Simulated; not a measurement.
The fermium ion Fm+, configuration [Rn] 5f10 6d1 7s2 (not the ground configuration). Calculated with a radial shooting solver on a logarithmic mesh with Libxc functionals: Dirac Kohn-Sham, BLYP, spin-unpolarised, spherical densities, finite nucleus; open shells are shared between the two j in proportion to 2j + 1; Fermi nuclear charge, rms radius 5.89 fm (estimated from 0.836 A^(1/3) + 0.57 fm).

Unscreened Slater integrals over Kohn-Sham orbitals (cm^-1). Large and small components are both included.

F0(6d5/2,6d5/2): 77273
F2(6d5/2,6d5/2): 40150
F4(6d5/2,6d5/2): 26384
F0(6d5/2,6d3/2): 79626
F2(6d5/2,6d3/2): 41306
G2(6d5/2,6d3/2): 41178
G4(6d5/2,6d3/2): 27094
F0(6d5/2,7s1/2): 67402
G2(6d5/2,7s1/2): 27381
F0(6d5/2,5f7/2): 97935
F2(6d5/2,5f7/2): 28433
F4(6d5/2,5f7/2): 14312
G1(6d5/2,5f7/2): 13809
G3(6d5/2,5f7/2): 10685
G5(6d5/2,5f7/2): 8136.9
F0(6d3/2,6d3/2): 82237
F2(6d3/2,6d3/2): 42824
F0(6d3/2,7s1/2): 68741
G2(6d3/2,7s1/2): 25504
F0(6d3/2,5f7/2): 103400
F2(6d3/2,5f7/2): 31960
G3(6d3/2,5f7/2): 12828
G5(6d3/2,5f7/2): 9709.7
F0(7s1/2,7s1/2): 61808
F0(7s1/2,5f7/2): 78301
G3(7s1/2,5f7/2): 4154.0
F0(5f7/2,5f7/2): 189240
F2(5f7/2,5f7/2): 94028
F4(5f7/2,5f7/2): 61499
F6(5f7/2,5f7/2): 45206

Run time: the run behind this needed 0.32 s (wall time) on one thread (processor not recorded).
